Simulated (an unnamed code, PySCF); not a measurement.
Species: BaF (charge +1, singlet). 
Geometry from a B3LYP-D3(BJ)/def2-TZVP (unnamed code) optimisation:
```xyz
2

Ba     0.0000     0.0000    -0.2900
F      0.0000     0.0000     1.8044
```
Charge +1, spin multiplicity 1.

Wanted: vertical triplet-singlet gap (E(triplet) - E(singlet); each state is the SCF solution reached for its spin), in kJ/mol. Correlated levels leave the core frozen; radicals and triplets are spin-unrestricted; no spin-orbit term is included. The frozen core is the preceding noble-gas configuration, with the filled d and f shells of earlier blocks. The outer core of K, Ca and their heavier congeners is not correlated, a term that matters for these elements. Past Kr the def2 sets carry scalar-relativistic core potentials. CBS(X,Y): correlation extrapolated as X^-3; Hartree-Fock from the larger set. The bracket is a focal-point correction in the basis named.

```
level                                                        program  vertical triplet-singlet gap (kJ/mol)
-----------------------------------------------------------  -------  -------------------------------------
HF/def2-SVPD                                                 unnamed                                  594.9
HF/def2-TZVPPD                                               unnamed                                  585.0
SVWN5/def2-TZVPD                                             unnamed                                  752.4
PBE/def2-TZVPD                                               unnamed                                  730.3
PBE0/def2-TZVPD                                              unnamed                                  715.4
BHLYP/def2-TZVPD                                             unnamed                                  690.4
M06-2X/def2-TZVPD                                              PySCF                                  717.4
wB97X-V/def2-TZVPD                                           unnamed                                  742.4
MP2/def2-TZVPPD                                              unnamed                                  795.1
MP2/def2-QZVPPD                                              unnamed                                  803.7
RI-MP2/def2-TZVPPD                                           unnamed                                  795.1
CCSD/def2-QZVPPD                                             unnamed                                  757.6
CCSD(T)/def2-QZVPPD                                          unnamed                                  770.5
RI-MP2/CBS(def2-TZVPPD,def2-QZVPPD)+[CCSD(T)-MP2]/def2-SVPD  unnamed                                  777.6
```
